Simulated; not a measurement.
Q: All-electron atom: the californium ion Cf3+ in [Rn] 5f9 (the NIST ground configuration). Method: scalar-relativistic Kohn-Sham, r2SCAN, spin-polarised, spherical densities, finite nucleus; open shells are filled with parallel spins first (spin-orbit coupling, left out, can overturn this in heavy ions); meta-GGA in the generalised Kohn-Sham scheme; Fermi nuclear charge, rms radius 5.84 fm (estimated from 0.836 A^(1/3) + 0.57 fm); computed with a radial shooting solver on a logarithmic mesh with Libxc functionals. Some entries of the table are withheld. Estimate them.

| orbital | occ. | eigenvalue (Ry) | r(max) (bohr) |
|---|---|---|---|
| 1s down | 1 | -9970.963 | 0.007210 |
| 1s up | 1 | -9970.962 | 0.007210 |
| 2s down | 1 | -1915.588 | 0.04368 |
| 2s up | 1 | -1915.588 | 0.04368 |
| 2p up | 3 | -1554.176 | 0.03806 |
| 2p down | 3 | -1554.175 | 0.03806 |
| 3s up | 1 | -496.1432 | 0.1241 |
| 3s down | 1 | -496.0715 | 0.1241 |
| 3p up | 3 | -396.9845 | 0.1285 |
| 3p down | 3 | -396.9084 | 0.1285 |
| 3d up | 5 | -318.8819 | 0.1055 |
| 3d down | 5 | -318.8238 | 0.1055 |
| 4s up | 1 | -133.1980 | 0.2756 |
| 4s down | 1 | -133.1657 | 0.2757 |
| 4p up | 3 | -100.7899 | 0.2975 |
| 4p down | 3 | -100.7705 | 0.2975 |
| 4d up | 5 | -70.89823 | 0.3001 |
| 4d down | 5 | -70.87303 | 0.3002 |
| 4f up | 7 | -40.34798 | 0.2581 |
| 4f down | 7 | -40.29015 | 0.2582 |
| 5s up | 1 | -32.16080 | 0.5654 |
| 5s down | 1 | -31.96576 | 0.5642 |
| 5p up | 3 | -21.93110 | 0.6308 |
| 5p down | 3 | -21.66054 | 0.6290 |
| 5d up | 5 | -11.80131 | 0.7041 |
| 5d down | 5 | -11.47891 | 0.7018 |
| 6s up | 1 | (1) | 1.184 |
| 6s down | 1 | (2) | 1.190 |
| 6p up | 3 | (3) | (4) |
| 6p down | 3 | (5) | (6) |
| 5f up | 7 | -2.53257 | 0.8623 |
| 5f down | 2 | -2.23131 | 0.8635 |

A: 
(1) 6s up eigenvalue (Ry): -6.41023
(2) 6s down eigenvalue (Ry): -6.16757
(3) 6p up eigenvalue (Ry): -3.90228
(4) 6p up r(max) (bohr): 1.419
(5) 6p down eigenvalue (Ry): -3.74710
(6) 6p down r(max) (bohr): 1.435

Cost: the calculation behind this took 0.34 s on one thread (processor not recorded).
